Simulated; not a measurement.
The numbers below are computed, except where a source is named.
Species: Ni4+. Configuration: [Ar] 3d5 4s1 (not the ground configuration). Level of theory: non-relativistic Kohn-Sham, TPSS, spin-polarised, spherical densities, point nucleus; open shells are filled with parallel spins first; meta-GGA in the generalised Kohn-Sham scheme (a radial shooting solver on a logarithmic mesh with Libxc functionals).

Normalised radial functions P(r) = r R(r), r in bohr:

r,2p down,3s down
0.003006,0.0056,0.0954
0.003883,0.0092,0.1201
0.005016,0.0151,0.1502
0.006531,0.0251,0.1871
0.008437,0.0408,0.2284
0.0109,0.0658,0.2739
0.01419,0.1066,0.3222
0.01833,0.1680,0.3645
0.02368,0.2606,0.3933
0.03059,0.3961,0.3951
0.03983,0.5933,0.3509
0.05145,0.8485,0.2455
0.06646,1.1630,0.0673
0.08654,1.5228,-0.1841
0.1118,1.8483,-0.4509
0.1444,2.0625,-0.6556
0.188,2.0669,-0.6817
0.2429,1.8127,-0.4344
0.3138,1.3489,0.0777
0.4086,0.8020,0.7214
0.5278,0.3746,1.1949
0.6817,0.1282,1.3017
0.8877,0.0283,1.0351
1.147,0.0039,0.6143
1.481,0.0003,0.2639
1.929,0.0000,0.0745
2.491,0.0000,0.0134
3.218,0.0000,0.0013
4.191,0.0000,0.0001
5.413,0.0000,0.0000

2p down: eigenvalue -916.99 eV, 0 radial nodes, <r> = 0.216 bohr, 90 % of the charge inside 0.353 bohr. 3s down: eigenvalue -176.31 eV, 2 radial nodes at r = 0.0718, 0.303 bohr, <r> = 0.732 bohr, 90 % of the charge inside 1.09 bohr.

The run behind this needed 0.35 s of wall time on one thread (processor not recorded).
